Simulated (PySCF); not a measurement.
**Which orbitals make which state**

Species: C3F3OP.
SMILES: `O=C=PC(F)=C(F)F`

Method: TDDFT B3LYP/def2-SVPD, vertical, gas phase, core orbitals frozen in the response (PySCF). Geometry: GFN2-xTB, one conformer, isolated molecule. Torsions of this conformer, `[O:1]=[C:2]=[P:3][C:4]([F:5])=[C:6]([F:7])[F:8]`: C2–P3–C4–F5 0°.

Orbital energies (eV): HOMO-3 -12.05, HOMO-2 -9.44, HOMO-1 -8.65, HOMO -6.65, LUMO -2.79, LUMO+1 -1.44, LUMO+2 -0.19.

Computed singlets:

```csv
state,E (eV),f
S1,2.51,0.0005
S2,4.72,0.0004
S3,4.80,0.096
S4,5.30,0.0035
S5,5.85,0.0052
S6,5.98,0.0091
S7,6.19,0.443
S8,6.26,0.012
```

Question: Which orbital pair leads each of S1, S2, S3 and S4, and how does its energy difference Δε compare with the excitation energy?

Answer: 

```tsv
state	leading configuration	weight	Δε (eV)	E (eV)	E − Δε (eV)	f	other configurations
S1	HOMO→LUMO	0.99	3.86	2.51	-1.35	0.0005	–
S2	HOMO-1→LUMO	0.97	5.87	4.72	-1.15	0.0004	–
S3	HOMO→LUMO+1	0.68	5.21	4.80	-0.41	0.096	H-2→L (30%)
S4	HOMO→LUMO+2	0.92	6.46	5.30	-1.16	0.0035	–
```

E − Δε runs from -1.35 to -0.41 eV. By orbital difference alone the order would be S1, S3, S2, S4.

H and L stand for HOMO and LUMO. The other states: S5 5.85 eV, f 0.0052, H→L+4 (91%); S6 5.98 eV, f 0.0091, H→L+3 (45%), H-1→L+1 (45%), H-2→L (8%); S7 6.19 eV, f 0.443, H-2→L (36%), H→L+3 (31%), H→L+1 (20%); S8 6.26 eV, f 0.012, H→L+5 (94%).

Question: Which computed triplets share their leading configuration (75% or more) with a singlet, and how far apart are the partners?

Answer: 

| configuration | triplet | E(T) (eV) | singlet | E(S) (eV) | E(S) − E(T) (eV) |
| --- | --- | --- | --- | --- | --- |
| HOMO→LUMO | T1 | 2.17 | S1 | 2.51 | +0.34 |

The 3 triplets are Tamm–Dancoff values, the singlets full response.

Summed over the main configurations (up to three a state, each over 8%) of all 8 singlets, the electron leaves HOMO with weight 5.39, HOMO-1 with weight 1.42 and HOMO-2 with weight 0.74.

Cost: the TDDFT B3LYP/def2-SVPD run behind this (8 atoms in its input) took 47 s (wall time) on one thread (processor not recorded).
